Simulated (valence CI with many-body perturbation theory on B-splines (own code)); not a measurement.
## E1 line list for Ac⁷⁵⁺

Computed by configuration interaction combined with many-body perturbation theory (CI+MBPT): four valence electrons over a frozen Dirac-Fock core [Ne], radial functions for each j: 11 s, 11 p, 9 d, 7 f, 5 g, 2 h, 1 i, with the one-electron correlation potential Σ1 (screened to all orders), the two-electron term Σ2, the three-electron term Σ3, Breit, model QED; selected single and double excitations, second order for the rest (own B-spline code, finite nucleus).

The last digits are not significant, and no measured levels were compared; by estimate large intervals hold to a few tenths of a per cent, small ones and those within an open d or f shell to about a per cent.

Lines 1 to 50 of 275 in falling wavelength, among levels below 2609.3 eV, chosen from the strongest by gf and those to the six lowest levels. Wavelengths and rates use the calculated energies. Electric multipoles are in the length gauge, E1 and E2 with the static RPA response of the core. Weak lines are less certain than strong ones. Lines between different terms over intervals too small for the method are left out, as are lines whose strength nearly cancels. The highest levels of a list are the least certain.

Levels are named by their leading jj configuration (3d3/2^4 stands for four electrons in 3d with j = 3/2), which in mixed levels can hold well under half, so a name can repeat and another be missing. Letters in brackets count levels of one name in rising energy.

| λ vac (Å) | Upper | Lower | A (s⁻¹) | log gf | Branch % |
| --- | --- | --- | --- | --- | --- |
| 74.18 | (3s 3p1/2 3d3/2^2) J=3 | (3s^2 3d3/2^2) J=2 | 9.00e+09 | -1.28 | 0.1 |
| 66.93 | (3s 3p1/2^2 3d3/2) J=2 | (3s^2 3p1/2 3d3/2) J=1 | 1.20e+10 | -1.40 | 12.9 |
| 64.30 | (3s 3p1/2 3p3/2 3d3/2) J=4 | (3s^2 3p3/2 3d3/2) J=3 | 1.73e+10 | -1.02 | 23.4 |
| 62.30 | (3p1/2^2 3p3/2 3d3/2) J=3 | (3s 3p1/2 3p3/2 3d3/2) J=2 [d] | 1.27e+10 | -1.29 | 0.4 |
| 59.70 | (3s 3p1/2 3p3/2 3d5/2) J=4 [b] | (3s^2 3p3/2 3d5/2) J=3 | 1.13e+10 | -1.26 | 0.9 |
| 56.93 | (3s 3p1/2 3d3/2^2) J=2 [c] | (3s^2 3d3/2^2) J=2 | 1.97e+10 | -1.32 | 0.1 |
| 56.67 | (3s 3p1/2 3p3/2 3d5/2) J=5 | (3s^2 3p3/2 3d5/2) J=4 | 3.53e+10 | -0.73 | 99.5 |
| 56.39 | (3s 3p1/2^2 3p3/2) J=2 | (3s^2 3p1/2 3p3/2) J=2 | 2.18e+10 | -1.28 | 44.1 |
| 56.21 | (3s 3p1/2 3p3/2^2) J=3 | (3s^2 3p3/2^2) J=2 | 2.61e+10 | -1.06 | 1.4 |
| 56.17 | (3s 3p1/2 3p3/2 3d3/2) J=1 [c] | (3s^2 3p3/2 3d3/2) J=1 | 2.37e+10 | -1.47 | 0.2 |
| 56.04 | (3s 3p1/2 3p3/2 3d3/2) J=2 [c] | (3s^2 3p3/2 3d3/2) J=1 | 1.25e+10 | -1.53 | 0.1 |
| 55.25 | (3s 3p1/2 3p3/2 3d5/2) J=4 [c] | (3s^2 3p3/2 3d5/2) J=3 | 2.39e+10 | -1.01 | 0.4 |
| 54.94 | (3s 3p1/2 3p3/2 3d3/2) J=3 [a] | (3s 3p1/2 3p3/2^2) J=2 [b] | 9.37e+09 | -1.53 | 2.5 |
| 54.40 | (3s 3p1/2 3p3/2 3d5/2) J=3 [b] | (3s^2 3p3/2 3d5/2) J=2 | 3.21e+10 | -1.00 | 1.6 |
| 54.28 | (3s 3p1/2^2 3d5/2) J=3 | (3s^2 3p1/2 3d5/2) J=3 | 2.97e+10 | -1.04 | 4.4 |
| 54.08 | (3s 3p1/2 3p3/2 3d5/2) J=1 [c] | (3s^2 3p3/2 3d5/2) J=1 | 3.34e+10 | -1.36 | 1.3 |
| 53.90 | (3s 3p1/2 3p3/2 3d3/2) J=3 [c] | (3s^2 3p3/2 3d3/2) J=3 | 3.62e+10 | -0.96 | 0.3 |
| 53.86 | (3s 3p1/2 3p3/2 3d5/2) J=2 [c] | (3s^2 3p3/2 3d5/2) J=1 | 2.21e+10 | -1.32 | 0.6 |
| 53.83 | (3p1/2^2 3p3/2 3d3/2) J=0 | (3s 3p1/2 3p3/2 3d3/2) J=1 [b] | 6.79e+10 | -1.53 | 2.9 |
| 53.67 | (3s 3p1/2^2 3d5/2) J=3 | (3s^2 3p1/2 3d5/2) J=2 | 4.76e+10 | -0.84 | 7.1 |
| 53.67 | (3s 3p1/2^2 3p3/2) J=2 | (3s^2 3p1/2 3p3/2) J=1 | 2.76e+10 | -1.22 | 55.9 |
| 53.18 | (3p1/2^2 3p3/2 3d3/2) J=3 | (3s 3p1/2 3p3/2 3d3/2) J=3 [c] | 3.20e+10 | -1.02 | 1.1 |
| 53.15 | (3p1/2^2 3p3/2 3d3/2) J=1 | (3s 3p1/2 3p3/2 3d3/2) J=1 [c] | 3.69e+10 | -1.33 | 0.9 |
| 52.34 | (3s 3p1/2^2 3d3/2) J=1 | (3s^2 3p1/2 3d3/2) J=2 | 5.98e+10 | -1.13 | 62.7 |
| 52.19 | (3s 3p1/2 3p3/2 3d5/2) J=2 [b] | (3s^2 3p3/2 3d5/2) J=2 | 3.08e+10 | -1.20 | 0.9 |
| 52.11 | (3p1/2^2 3p3/2^2) J=2 | (3s 3p1/2 3p3/2^2) J=1 [a] | 2.14e+10 | -1.36 | 0.4 |
| 51.51 | (3p1/2^2 3p3/2^2) J=2 | (3s 3p1/2 3p3/2^2) J=2 [b] | 2.85e+10 | -1.25 | 0.5 |
| 51.09 | (3s 3p1/2 3p3/2 3d5/2) J=2 [d] | (3s^2 3p3/2 3d5/2) J=1 | 2.72e+10 | -1.27 | 0.2 |
| 50.75 | (3s 3p1/2 3p3/2 3d5/2) J=2 [c] | (3s^2 3p3/2 3d5/2) J=3 | 3.04e+10 | -1.23 | 0.8 |
| 50.74 | (3s 3p1/2 3p3/2 3d5/2) J=3 [d] | (3s^2 3p3/2 3d5/2) J=3 | 3.82e+10 | -0.99 | 0.4 |
| 50.70 | (3s 3p1/2 3d3/2^2) J=2 [b] | (3s 3p1/2 3p3/2 3d3/2) J=3 [b] | 2.10e+10 | -1.39 | 0.4 |
| 50.32 | (3s 3p1/2^2 3d5/2) J=2 | (3s^2 3p1/2 3d5/2) J=3 | 6.67e+10 | -0.90 | 9.2 |
| 50.30 | (3s 3p1/2 3p3/2 3d5/2) J=4 [b] | (3s^2 3p3/2 3d5/2) J=4 | 1.59e+10 | -1.27 | 1.3 |
| 50.27 | (3s 3p1/2^2 3d3/2) J=2 | (3s^2 3p1/2 3d3/2) J=2 | 4.80e+10 | -1.04 | 51.7 |
| 49.79 | (3s 3p1/2^2 3d5/2) J=2 | (3s^2 3p1/2 3d5/2) J=2 | 1.69e+10 | -1.50 | 2.3 |
| 49.69 | (3s 3p1/2 3p3/2^2) J=2 [b] | (3s^2 3p3/2^2) J=2 | 4.35e+10 | -1.09 | 0.7 |
| 49.40 | (3s 3p1/2^2 3p3/2) J=1 | (3s^2 3p1/2 3p3/2) J=2 | 6.91e+10 | -1.12 | 2.3 |
| 49.23 | (3s 3p1/2 3d3/2^2) J=3 | (3s 3p1/2 3p3/2 3d3/2) J=2 [c] | 1.35e+10 | -1.46 | 0.1 |
| 49.14 | (3s 3p1/2 3p3/2^2) J=1 [a] | (3s^2 3p3/2^2) J=2 | 3.53e+10 | -1.42 | 0.7 |
| 49.04 | (3s 3p1/2^2 3d3/2) J=1 | (3s 3p1/2^2 3p3/2) J=1 | 2.48e+10 | -1.57 | 26.0 |
| 48.82 | (3s 3p1/2 3d3/2^2) J=3 | (3s 3p1/2 3p3/2 3d3/2) J=3 [c] | 1.81e+10 | -1.35 | 0.2 |
| 48.63 | (3s 3p1/2 3p3/2 3d3/2) J=1 [d] | (3s^2 3p3/2 3d3/2) J=2 | 3.28e+10 | -1.46 | 0.1 |
| 48.59 | (3s 3p1/2 3d3/2^2) J=2 [b] | (3s 3p1/2 3p3/2 3d3/2) J=2 [b] | 4.01e+10 | -1.15 | 0.7 |
| 48.51 | (3p1/2^2 3p3/2 3d3/2) J=1 | (3s 3p1/2 3p3/2 3d3/2) J=2 [b] | 2.97e+10 | -1.50 | 0.7 |
| 48.29 | (3s 3p1/2 3p3/2 3d5/2) J=2 [d] | (3s^2 3p3/2 3d5/2) J=3 | 2.31e+10 | -1.39 | 0.2 |
| 48.22 | (3p1/2^2 3p3/2^2) J=0 | (3s 3p1/2 3p3/2^2) J=1 [a] | 1.33e+11 | -1.33 | 2.1 |
| 47.97 | (3s 3p1/2 3d3/2^2) J=1 [a] | (3s 3p1/2 3p3/2 3d3/2) J=2 [d] | 3.34e+10 | -1.46 | 0.2 |
| 47.74 | (3s 3p1/2 3p3/2 3d5/2) J=3 [c] | (3s^2 3p3/2 3d5/2) J=4 | 5.41e+10 | -0.89 | 0.6 |
| 47.67 | (3p1/2^2 3p3/2 3d3/2) J=1 | (3p1/2^2 3p3/2^2) J=0 | 3.13e+10 | -1.50 | 0.7 |
| 47.30 | (3s 3p1/2^2 3p3/2) J=1 | (3s^2 3p1/2 3p3/2) J=1 | 2.64e+10 | -1.58 | 0.9 |

Run time: the calculation behind this needed 2.4 min on one thread of Intel Xeon 6975P-C (Granite Rapids). The host was shared with other jobs, which can slow a run.
